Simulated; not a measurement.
Results of a calculation; reference values are marked as such.
Species: the niobium ion Nb4+. Configuration: [Kr] 4d1. Level of theory: Dirac Kohn-Sham, XLYP, spin-unpolarised, spherical densities, finite nucleus; open shells fill j = l - 1/2 first; Fermi nuclear charge, rms radius 4.324 fm (a radial shooting solver on a logarithmic mesh with Libxc functionals).

Radial electron density D(r) = 4 pi r^2 rho(r):

| r (bohr) | D(r) (e/bohr) |
|---|---|
| 0.004668 | 10.73 |
| 0.005348 | 13.16 |
| 0.006078 | 15.83 |
| 0.006963 | 19.08 |
| 0.007978 | 22.77 |
| 0.009067 | 26.59 |
| 0.01039 | 30.96 |
| 0.0119 | 35.49 |
| 0.01353 | 39.73 |
| 0.0155 | 43.95 |
| 0.01775 | 47.58 |
| 0.02018 | 50.17 |
| 0.02312 | 51.78 |
| 0.02649 | 52.06 |
| 0.0301 | 51.12 |
| 0.03449 | 49.14 |
| 0.03951 | 46.71 |
| 0.04491 | 44.76 |
| 0.05145 | 43.90 |
| 0.05895 | 45.00 |
| 0.067 | 48.05 |
| 0.07676 | 52.97 |
| 0.08794 | 58.37 |
| 0.1007 | 62.45 |
| 0.1145 | 63.53 |
| 0.1312 | 60.87 |
| 0.1503 | 54.77 |
| 0.1708 | 47.70 |
| 0.1957 | 41.46 |
| 0.2242 | 38.87 |
| 0.2548 | 40.28 |
| 0.292 | 44.24 |
| 0.3345 | 47.52 |
| 0.3802 | 47.19 |
| 0.4356 | 42.07 |
| 0.499 | 33.27 |
| 0.5672 | 24.21 |
| 0.6498 | 16.45 |
| 0.7444 | 12.00 |
| 0.8461 | 10.47 |
| 0.9694 | 10.20 |
| 1.111 | 9.758 |
| 1.262 | 8.496 |
| 1.446 | 6.402 |
| 1.657 | 4.155 |
| 1.898 | 2.323 |
| 2.157 | 1.177 |
| 2.472 | 0.5008 |
| 2.832 | 0.1882 |
| 3.218 | 0.06678 |
| 3.687 | 0.01907 |
| 4.224 | 0.004465 |
| 4.801 | 0.0009192 |
| 5.501 | 0.0001300 |

D(r) has 3 maxima, at r = 0.0254, 0.112, 0.354 bohr, and minima at 0.0515, 0.228 bohr, inside which lie 2.06, 11.11 electrons.

Run time: the run behind this needed 0.11 s of wall time on one thread (processor not recorded).
